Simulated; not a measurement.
A set of 12 reactions (ligand exchange), with CCSD(T)/CBS values in kJ/mol:

```csv
reaction,ΔE
`[AlH2][CH2][InH2]` + `N[SiH2][GeH3]` → `[AlH2][NH][SiH2][GeH3]` + `[CH3][InH2]`,-85.3
`O[SiH](O)/C=[CH]\[GeH3]` + `F[SiH](F)S` → `F[SiH](F)[S][GeH3]` + `C=C[SiH](O)O`,-73.3
`B[SiH](C)BF` + `[AsH3]` → `FB[AsH2]` + `B[SiH2]C`,-35.7
`C[O][Mg][Br]` + H₂S → `C[O][Mg][SH]` + HBr,76.3
`[OH][In]([Cl])[Br]` + H–F → `[OH][In]([F])[Br]` + HCl,64.0
`[SiH3]C[SeH]` + `B1CN1` → `[SiH3]N1BC1` + `C[SeH]`,-72.0
`C[Si@H](O)O[Si@@H](O)F` + `[NH2][GeH2][OH]` → `[OH][GeH2][NH][SiH](O)F` + `C[SiH](O)O`,42.5
`[SiH3]N([SiH3])[Si]Cl` + NH₃ → `N[Si]N([SiH3])[SiH3]` + HCl,42.1
`[NH2][Mo]([OH])(=[S])=[S]` + NH₃ → `[NH2][Mo]([NH2])(=[S])=[S]` + H₂O,21.9
`[CH3][Ge]([F])([SiH3])[Cl]` + H–F → `[F][Ge]([F])([SiH3])[Cl]` + CH₄,-67.3
`B[C](=C)[SnH3]` + `N=C=O` → `O=C=[N][SnH3]` + `BC=C`,-65.3
`C/C=[CH]\[GaH][SH]` + CH₃OH → `C[O][GaH][SH]` + `C=CC`,-61.4
```

Computed with an electronic-structure code on PBE0-D4/def2-TZVP structures; ΔE is electronic, products minus reactants. CBS: MP2 limit from def2 TZ/QZ plus the TZ coupled-cluster correction, frozen cores. This one scheme is used for every species. Double bonds are as drawn, so ΔE can hold a change between cis and trans. DFT in def2-TZVPP. B3LYP here is the variant with VWN-RPA as its local correlation; programs differ in this. Elements past krypton have def2 core potentials. For As, Br, Ga, Ge, In, Mg, Mo, Se, Sn outer-core shells are correlated without core-valence functions, which leaves a few kJ/mol of doubt a bond. Scalar relativity is left out up to krypton. Each species was taken in one conformer, which may not be the lowest.

(1) Give the mean, mean absolute and largest difference (level minus CCSD(T)/CBS, kJ/mol) for: PBE-D4, B3LYP-D4, PBE, r2SCAN, PBE0, B3LYP, HF/def2-TZVPP, MP2/def2-TZVPP, SCS-MP2/def2-TZVPP, CCSD(T)/def2-TZVPP, HF/def2-QZVPP, MP2/def2-QZVPP, SCS-MP2/def2-QZVPP, MP2/CBS(def2). (An estimate is asked.)

The largest T1 diagnostic in the set is 0.025, for `[NH2][Mo]([OH])(=[S])=[S]` (customary mark 0.02).

CCSD(T)/CBS is a level of theory with its own doubt, and the functionals carry their triple-zeta basis error, so these figures describe this set and don't rank the functionals.

Answers

(1) The program gave:
```csv
level,mean,mean absolute,largest
PBE-D4,1.3,5.9,10.8
B3LYP-D4,-2.1,4.2,-13.8
PBE,0.3,6.3,-10.7
r2SCAN,-1.8,4.7,-17.2
PBE0,0.3,2.9,-6.7
B3LYP,-3.7,6.3,-20.8
HF/def2-TZVPP,-6.6,13.4,-28.8
MP2/def2-TZVPP,-1.3,2.3,-6.2
SCS-MP2/def2-TZVPP,-3.1,3.8,-9.0
CCSD(T)/def2-TZVPP,-1.2,2.2,-4.3
HF/def2-QZVPP,-7.2,13.9,-29.9
MP2/def2-QZVPP,-0.9,2.1,-6.5
SCS-MP2/def2-QZVPP,-2.7,3.4,-7.6
MP2/CBS(def2),-0.1,2.7,-6.9
```

Wall times of runs on species here (2 to 14 atoms): PBE-D4/def2-TZVPP single point (45 runs), 0.2 to 8.5 s each on 2 to 4 threads, plus one NVIDIA H100 GPU for 4 of the runs; B3LYP-D4/def2-TZVPP single point (45 runs), 0.25 to 14 s each on 2 to 4 threads, plus one NVIDIA H100 GPU for 4 of the runs; PBE0-D4/def2-TZVP relaxation (45 runs), 0.6 s to 1.8 min each on 2 to 4 threads, plus one NVIDIA H100 GPU for 4 of the runs; PBE0-D4/def2-TZVP vibrational analysis (38 runs), 0.8 s to 4.2 min each on 2 to 4 threads, plus one NVIDIA H100 GPU for one of the runs. They ran on various AMD EPYC, Arm Neoverse and Intel Xeon processors (where recorded). Some hosts and some GPUs were shared, and the program was a development build.
